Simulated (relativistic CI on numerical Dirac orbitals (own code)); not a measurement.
## Sg4+ (6d2) in a crystal field

Calculated by Dirac-Coulomb-Breit CI, KLI orbitals optimised for each configuration, a model potential for QED, one configuration in a parametric crystal field, unscaled Slater integrals (own radial code). With so little scaling, terms lie 10 to 35 % too far apart, which can change the order of excited levels.

Field parameters in Wybourne normalisation: D4h B²₀ = −7Ds, B⁴₀ = 21(Dq − Dt), B⁴₄ = 21√(5/14) Dq. The field is a parameter set, without covalency.

S is read from ⟨S²⟩ = S(S + 1).

Levels (cm⁻¹, degeneracy): 0 (1), 673 (1), 1490 (1), 2121 (2), 8415 (1), 11880 (2), 12472 (1), 14566 (1), 16295 (2), 21218 (1), 22571 (1), 32043 (1).

Q: Which field gives this pattern?
A. D4h, 10Dq = 30150, Ds = 140, Dt = 320 cm⁻¹
B. D4h, 10Dq = 30150, Ds = -1090, Dt = 320 cm⁻¹
C. D4h, 10Dq = 30150, Ds = 3000, Dt = 320 cm⁻¹
D. D4h, 10Dq = 30150, Ds = -1500, Dt = 320 cm⁻¹

A: D. D4h, 10Dq = 30150, Ds = -1500, Dt = 320 cm⁻¹, ground level with S = 0.97.
